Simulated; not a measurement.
Rb3+, configuration [Ar] 3d10 4s2 4p4 (the NIST ground configuration). Method: Dirac Kohn-Sham, PBE, spin-unpolarised, spherical densities, finite nucleus; open shells are shared between the two j in proportion to 2j + 1; Fermi nuclear charge, rms radius 4.2036 fm; computed with a radial shooting solver on a logarithmic mesh with Libxc functionals.

Spin-orbit splittings of the eigenvalues, e(l+1/2) - e(l-1/2), with zeta = 2 splitting/(2l+1) and mean radii in bohr:

| shell | occ. | splitting (eV) | zeta (eV) | <r> j=l-1/2 | <r> j=l+1/2 |
|---|---|---|---|---|---|
| 2p | 6 | 60.79 | 40.53 | 0.1523 | 0.1563 |
| 3p | 6 | 9.144 | 6.096 | 0.5112 | 0.5216 |
| 3d | 10 | 1.556 | 0.6224 | 0.5216 | 0.5253 |
| 4p | 4 | 1.078 | 0.7186 | 1.555 | 1.582 |
| 4d | 0 | 0.1021 | 0.04086 | 2.194 | 2.203 |

Timing: the calculation behind this needed 0.1 s on one thread of Arm Neoverse V2. The host was shared with other jobs, which can slow a run.
